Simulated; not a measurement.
Values are calculated unless marked as measured or tabulated.
Ionisation of neutral astatine, [Hg] 6p5, to [Hg] 6p4 as the strength of local exchange is varied. Code: a radial shooting solver on a logarithmic mesh with Libxc functionals. Model: Dirac Kohn-Sham, Slater X-alpha exchange (alpha = 2/3 is LDA exchange), no correlation, spin-unpolarised, spherical densities, finite nucleus; open shells fill j = l - 1/2 first; Fermi nuclear charge, rms radius 5.5391 fm.

alpha,E(At) (hartree),exchange (hartree),IE (eV),-e of the level emptied (eV),<r> of it (bohr)
0.584,-22849.7382,-344.7618,7.765,4.213 (6p3/2),2.885
0.62,-22871.0008,-366.3630,8.082,4.490 (6p3/2),2.853
0.667,-22898.7907,-394.6255,8.505,4.861 (6p3/2),2.813
0.698,-22917.1391,-413.3043,8.789,5.113 (6p3/2),2.788
0.707,-22922.4689,-418.7329,8.872,5.186 (6p3/2),2.780
0.726,-22933.7248,-430.2013,9.049,5.344 (6p3/2),2.765
0.821,-22990.0888,-487.7123,9.956,6.156 (6p3/2),2.693
0.962,-23074.0044,-573.5883,11.371,7.442 (6p3/2),2.597

NIST Atomic Spectra Database: 9.318 eV (measured). The Delta-SCF value meets it near alpha = 0.75. Spin polarisation and multiplet splitting are left out, so open shells lie too high by an amount that depends on their filling.

Beside tabulated values, note that spin-unpolarised runs miss the spin-polarisation part of the exchange energy of open shells.

Time and hardware: 16 timed runs behind this needed 0.14 to 0.16 s of wall time each (median 0.15 s), on one thread (processor not recorded).
